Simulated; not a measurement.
Reactions of CH₄BFSSi (`FB1SC1[SiH3]`).

Program: an electronic-structure code. Geometries: PBE0-D4/def2-TZVP. ΔE: electronic, gas phase. CCSD(T)/CBS is the MP2 limit (def2-TZVPP, def2-QZVPP) plus CCSD(T) − MP2 in def2-TZVPP, frozen cores. Double bonds are as drawn, so ΔE can hold a change between cis and trans. Functionals use def2-TZVPP. def2 core potentials past Kr. For Ge, Sn outer-core shells are correlated without core-valence functions, which leaves a few kJ/mol of doubt a bond. Scalar relativity is left out up to krypton. Each species was taken in one conformer, which may not be the lowest.

```tsv
reaction	CCSD(T)/CBS(def2) (eV)
`FB1SC1[SiH3]` + `C/N=C\N` → `C/N=C/N[SiH3]` + `FB1CS1`	-0.57
`FB1SC1[SiH3]` + `COB(C)O` → `COB(C)O[SiH3]` + `FB1CS1`	-0.83
`FB1SC1[SiH3]` + `N=[CH][SnH3]` → `[SiH3]/N=[CH]\[SnH3]` + `FB1CS1`	-0.27
`FB1SC1[SiH3]` + `C=CCN` → `C=CCN[SiH3]` + `FB1CS1`	-0.45
`FB1SC1[SiH3]` + `[SiH3][SiH2][SiH2][SiH2][GeH3]` → `[SiH3][SiH2][SiH2][SiH2][GeH2][SiH3]` + `FB1CS1`	?
`FB1SC1[SiH3]` + `OB[SiH3]` → `[SiH3]BO[SiH3]` + `FB1CS1`	?
```

Problem. Fill in the missing values. (Estimate.)

Solution. The program gave: `FB1SC1[SiH3]` + `[SiH3][SiH2][SiH2][SiH2][GeH3]` → `[SiH3][SiH2][SiH2][SiH2][GeH2][SiH3]` + `FB1CS1`: -0.19 eV; `FB1SC1[SiH3]` + `OB[SiH3]` → `[SiH3]BO[SiH3]` + `FB1CS1`: -0.76 eV.

Largest T1 diagnostic: 0.015, for `[SiH3]/N=[CH]\[SnH3]`.

Wall-clock times of runs on species here (6 to 20 atoms): PBE0-D4/def2-TZVPP single point (14 runs), 1.9 to 17 s each on 2 to 4 threads, plus one NVIDIA H100 GPU for 3 of the runs; PBE0-D4/def2-TZVP vibrational analysis (8 runs), 57 s to 4.2 min each on 2 to 4 threads. They ran on various AMD EPYC, Arm Neoverse and Intel Xeon processors (where recorded). Some hosts and some GPUs were shared with other jobs. The program was a development build.
